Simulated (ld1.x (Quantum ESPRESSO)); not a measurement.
niobium: PAW pseudisation with PBEsol, scalar-relativistic reference atom.

Input for ld1.x (Quantum ESPRESSO) 7.5:

```
&input
   title='Nb', zed=41., rel=1, dft='PBESOL', iswitch=3,
   config='[Kr] 4d4 5s0 5p0',
   nld=3, rlderiv=2.55, eminld=-7.0, emaxld=5.0, deld=0.02
 /
 &inputp
   pseudotype=3, lpaw=.true., tm=.true., lloc=-1, rcloc=1.40,
   nlcc=.true., new_core_ps=.true., rcore=0.85,
   which_augfun='BESSEL', rmatch_augfun=1.30,
   file_pseudopw='Nb.UPF', file_wfcaegen='ae.wfc', file_wfcncgen='nc.wfc', file_beta='beta', file_chi='chi', file_wfcusgen='us.wfc'
 /
6
4S  1  0   2.00   0.00  1.50  1.80  0.0
5S  2  0   0.00   0.00  1.50  1.80  0.0
4P  2  1   6.00   0.00  1.95  2.35  0.0
5P  3  1   0.00   0.00  1.95  2.35  0.0
4D  3  2   4.00   0.00  1.85  2.20  0.0
4D  3  2   0.00   0.90  1.85  2.20  0.0
 &test
   configts(1)='4s2 4p6 4d4 5s0 5p0'
 /
```

Command:

```bash
ld1.x < Nb.in > Nb.out
```

Resulting log (shortened: banner, matrices, multipoles, cross overlaps and the repeated all-electron block are left out):

```
Program LD1 v.7.5
     --------------------------- All-electron run ----------------------------

     Nb
     scalar relativistic calculation

     atomic number is 41.00
     dft =PBESOL   lsd =0 sic =0 latt =0  beta=0.20 tr2=1.0E-14
     Exchange-correlation= PBESOL
                           (   1   4  10   8   0   0   0)
     mesh =1227 r(mesh) = 100.62774 a.u. xmin = -7.00 dx = 0.01250
     1 Ry =  13.60569312 eV, c = 137.03599908

     n l     nl                  e(Ry)          e(Ha)          e(eV)
     1 0     1S 1( 2.00)     -1381.9889      -690.9944    -18802.9163
     2 0     2S 1( 2.00)      -193.7149       -96.8574     -2635.6254
     2 1     2P 1( 6.00)      -173.0573       -86.5286     -2354.5641
     3 0     3S 1( 2.00)       -32.6888       -16.3444      -444.7532
     3 1     3P 1( 6.00)       -25.9375       -12.9688      -352.8977
     4 0     4S 1( 2.00)        -4.7590        -2.3795       -64.7501
     4 1     4P 1( 6.00)        -3.0082        -1.5041       -40.9293
     3 2     3D 1(10.00)       -14.8919        -7.4460      -202.6151
     4 2     4D 1( 4.00)        -0.6839        -0.3419        -9.3048
     5 0     5S 1( 0.00)        -0.6901        -0.3451        -9.3897
     5 1     5P 1( 0.00)        -0.4160        -0.2080        -5.6601

     final scf error:  7.8E-15 reached in  26 iterations

     Etot =   -7634.508194 Ry,   -3817.254097 Ha, -103872.775634 eV

     Ekin =    7860.119510 Ry,    3930.059755 Ha,  106942.373969 eV
     Encl =  -18379.318094 Ry,   -9189.659047 Ha, -250063.361803 eV
     Eh   =    3117.494226 Ry,    1558.747113 Ha,   42415.669758 eV
     Exc  =    -232.803837 Ry,    -116.401918 Ha,   -3167.457558 eV

     normalization and overlap integrals

     s(1S/1S) =  1.000000  <r> =   0.0361  <r2> =    0.0018  r(max) =   0.0235
     s(2S/2S) =  1.000000  <r> =   0.1581  <r2> =    0.0295  r(max) =   0.1335
     s(2P/2P) =  1.000000  <r> =   0.1378  <r2> =    0.0232  r(max) =   0.1066
     s(3S/3S) =  1.000000  <r> =   0.4436  <r2> =    0.2255  r(max) =   0.3961
     s(3P/3P) =  1.000000  <r> =   0.4461  <r2> =    0.2318  r(max) =   0.3912
     s(4S/4S) =  1.000000  <r> =   1.1600  <r2> =    1.5274  r(max) =   1.0371
     s(4P/4P) =  1.000000  <r> =   1.3045  <r2> =    1.9556  r(max) =   1.1179
     s(3D/3D) =  1.000000  <r> =   0.4332  <r2> =    0.2263  r(max) =   0.3325
     s(4D/4D) =  1.000000  <r> =   2.0559  <r2> =    5.1886  r(max) =   1.4902
     s(5S/5S) =  1.000000  <r> =   3.3738  <r2> =   12.9008  r(max) =   2.9269
     s(5P/5P) =  1.000000  <r> =   4.3238  <r2> =   21.2891  r(max) =   3.6654

     ------------------------ End of All-electron run ------------------------

     --------------------- Generating PAW atomic setup --------------------

      Generating local potential from pseudized AE potential:
      Matching radius rcloc =   1.4000

      Local pseudo, rcloc= 1.400 Estimated cut-off energy=    12.49 Ry

      Computing core charge for nlcc:

       r > 0.86 : true rho core
      Core charge pseudized with two Bessel functions
      Integrated core pseudo-charge :  10.90
      Wfc-us  4S rcutus= 1.798  Estimated cut-off energy=    16.77 Ry
      Wfc-us  5S rcutus= 1.798  Estimated cut-off energy=    33.64 Ry
      Wfc-us  4P rcutus= 2.367  Estimated cut-off energy=    15.53 Ry
      Wfc-us  5P rcutus= 2.367  Estimated cut-off energy=    29.31 Ry
      Wfc-us  4D rcutus= 2.196  Estimated cut-off energy=    23.78 Ry
      Wfc-us  4D rcutus= 2.196  Estimated cut-off energy=    38.05 Ry

     Required augmentation: BESSEL   radius:    1.300000
     Suggested rho cutoff for augmentation:  57.41 Ry

     Estimated PAW energy = -328.746788 Ryd

     ------------------- End of pseudopotential generation -------------------

     Computing logarithmic derivative in   2.53501
     Computing logarithmic derivative in   2.53501
     Computing the partial wave expansion
     R is outside the sphere for l=    0 j= 0.00
     R is outside the sphere for l=    0 j= 0.00
     R is outside the sphere for l=    1 j= 0.00
     R is outside the sphere for l=    1 j= 0.00
     R is outside the sphere for l=    2 j= 0.00
     R is outside the sphere for l=    2 j= 0.00

     ---------------------- Testing the pseudopotential ----------------------

     Nb
     scalar relativistic calculation

     atomic number is 41.00   valence charge is 13.00
     dft = SLA  PW   PSX  PSC   lsd =0 sic =0 latt =0  beta=0.20 tr2=1.0E-14
     mesh =1227 r(mesh) = 100.62774 xmin = -7.00 dx = 0.01250

     n l     nl             e AE (Ry)        e PS (Ry)    De AE-PS (Ry)
     1 0     4S   1( 2.00)       -4.75904       -4.75904       -0.00000
     2 1     4P   1( 6.00)       -3.00825       -3.00825       -0.00000
     3 2     4D   1( 4.00)       -0.68389       -0.68389        0.00000
     2 0     5S   1( 0.00)       -0.69013       -0.69013       -0.00000
     3 1     5P   1( 0.00)       -0.41601       -0.41601       -0.00000

     eps = 6.8E-16  iter =  7

     Etot =   -7634.508194 Ry,   -3817.254097 Ha, -103872.775634 eV
     Etotps =  -328.746786 Ry,    -164.373393 Ha,   -4472.827884 eV

     Ekin =     162.731817 Ry,      81.365908 Ha,    2214.079163 eV
     Encl =    -345.594646 Ry,    -172.797323 Ha,   -4702.054696 eV
     Ehrt =      86.919880 Ry,      43.459940 Ha,    1182.605220 eV
     Ecxc =    -232.803837 Ry,    -116.401919 Ha,   -3167.457570 eV
     (Ecc =     -32.660361 Ry,     -16.330180 Ha,    -444.366848 eV)

     ---------------------- End of pseudopotential test ----------------------
```

The ghost test of this file was not conclusive. Its overlap operator is not positive definite in a basis up to 400 Ry (lowest eigenvalue p -0.44), so the file is unfit for use: the generalised eigenproblem breaks down once the basis is large enough, and its test numbers describe a broken file.

Generation and configuration tests took about 2.4 s on one core of a shared server CPU.

Transferability test of the new file with ld1.x, input:

```
&input
   title='Nb', zed=41., rel=1, dft='PBESOL', iswitch=2,
   config='[Kr] 4d4 5s0 5p0'
 /
 &test
   file_pseudo='Nb.UPF', nconf=8,
   configts(1)='4s2 4p6 4d4 5s0 5p0',
   configts(2)='4s2 4p6 4d4 5s1 5p0',
   configts(3)='4s2 4p6 4d3 5s0 5p0',
   configts(4)='4s2 4p6 4d2 5s0 5p0',
   configts(5)='4s2 4p6 4d4 5s0 5p1',
   configts(6)='4s2 4p6 4d4 5s0.5 5p0',
   configts(7)='4s2 4p5 4d4 5s1 5p0',
   configts(8)='4s2 4p6 4d5 5s0 5p0'
 /
```

```bash
ld1.x < Nb.test.in > Nb.test.out
```

Pseudopotential blocks of its output, shortened (energy terms left out):

```
     ---------------------- Testing the pseudopotential ----------------------

     n l     nl             e AE (Ry)        e PS (Ry)    De AE-PS (Ry)
     1 0     4S   1( 2.00)       -4.75904       -4.75904       -0.00000
     2 1     4P   1( 6.00)       -3.00825       -3.00825       -0.00000
     3 2     4D   1( 4.00)       -0.68389       -0.68389        0.00000
     2 0     5S   1( 0.00)       -0.69013       -0.69013       -0.00000
     3 1     5P   1( 0.00)       -0.41601       -0.41601       -0.00000

     eps = 1.3E-15  iter =  8

     Etot =   -7634.508194 Ry,   -3817.254097 Ha, -103872.775634 eV
     Etotps =  -328.746785 Ry,    -164.373392 Ha,   -4472.827872 eV

     ---------------------- End of pseudopotential test ----------------------

          ---------------------- Testing the pseudopotential ----------------------

     n l     nl             e AE (Ry)        e PS (Ry)    De AE-PS (Ry)
     1 0     4S   1( 2.00)       -4.28870       -4.28689       -0.00181
     2 1     4P   1( 6.00)       -2.53511       -2.53345       -0.00166
     3 2     4D   1( 4.00)       -0.22458       -0.22430       -0.00027
     2 0     5S   1( 1.00)       -0.29496       -0.29520        0.00024
     3 1     5P   1( 0.00)       -0.07976       -0.08001        0.00025

     eps = 7.9E-15  iter = 18

     Etot =   -7634.997112 Ry,   -3817.498556 Ha, -103879.427706 eV
     Etotps =  -329.235919 Ry,    -164.617959 Ha,   -4479.482876 eV
     dEtot_ae =      -0.488918 Ry
     dEtot_ps =      -0.489134 Ry,   Delta E=       0.000215 Ry

     ---------------------- End of pseudopotential test ----------------------

          ---------------------- Testing the pseudopotential ----------------------

     n l     nl             e AE (Ry)        e PS (Ry)    De AE-PS (Ry)
     1 0     4S   1( 2.00)       -5.57327       -5.56426       -0.00902  !
     2 1     4P   1( 6.00)       -3.80928       -3.80117       -0.00811  !
     3 2     4D   1( 3.00)       -1.40228       -1.39912       -0.00316
     2 0     5S   1( 0.00)       -1.23580       -1.23560       -0.00021
     3 1     5P   1( 0.00)       -0.88659       -0.88909        0.00250

     eps = 9.0E-16  iter = 18

     Etot =   -7633.477140 Ry,   -3816.738570 Ha, -103858.747435 eV
     Etotps =  -327.716944 Ry,    -163.858472 Ha,   -4458.816176 eV
     dEtot_ae =       1.031054 Ry
     dEtot_ps =       1.029841 Ry,   Delta E=       0.001213 Ry

     ---------------------- End of pseudopotential test ----------------------
```

The test run then stopped with an error in new_paw_hamiltonian: “negative rho”.
